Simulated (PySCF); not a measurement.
A series of related compounds: SMILES Br[Se]Br, Br2Se; SMILES Cl[Se]Cl, Cl2Se; SMILES C#C[Se]C#C, C4H2Se; SMILES F[Se]F, F2Se; Se(SiH3)2 (SMILES [SiH3][Se][SiH3]); `C[Se]C`, C2H6Se; Se(OMe)2 (CO[Se]OC, C2H6O2Se); Se(CN)2, C2N2Se; SMILES [H][Se][H], H2Se; `CN(C)[Se]N(C)C`, C4H12N2Se.

One averaged value for each set of equivalent atoms, one computed conformer, no solvent model, relativity neglected. Coordinates at the PBE0-D3(BJ)/def2-SVP level; shieldings: GIAO KT2/pcSseg-1; PySCF.

δ = σ(ref) − σ, references computed at the same level: ⁷⁷Se vs Me2Se.

Q: How does the ⁷⁷Se shift change along the series?

A: 
```tsv
compound	change	δ (ppm)	HOMO–LUMO gap (eV)
SeBr2	ligand (both): Me to Br	2030	1.77
SeCl2	ligand (both): Me to Cl	2414	2.11
Se(CCH)2	ligand (both): Me to CCH	173	3.90
SeF2	ligand (both): Me to F	3726	2.43
Se(SiH3)2	ligand (both): Me to SiH3	-690	4.77
SeMe2	base	-1	4.42
Se(OMe)2	ligand (both): Me to OMe	2343	3.35
Se(CN)2	ligand (both): Me to CN	211	4.16
SeH2	ligand (both): Me to H	-378	5.14
Se(NMe2)2	ligand (both): Me to NMe2	1372	4.50
```

Relativistic effects, spin–orbit coupling among them, are left out; they matter for Br, Se and for the light atoms bonded to it.

Timing: 10 timed runs behind this (KT2/pcSseg-1 NMR shielding; inputs of 3 to 19 atoms) needed 1.2 to 70 s of wall time each (median 7.2 s), on one thread of Arm Neoverse N1 or Arm Neoverse V1 (where recorded). Some hosts were shared with other jobs.
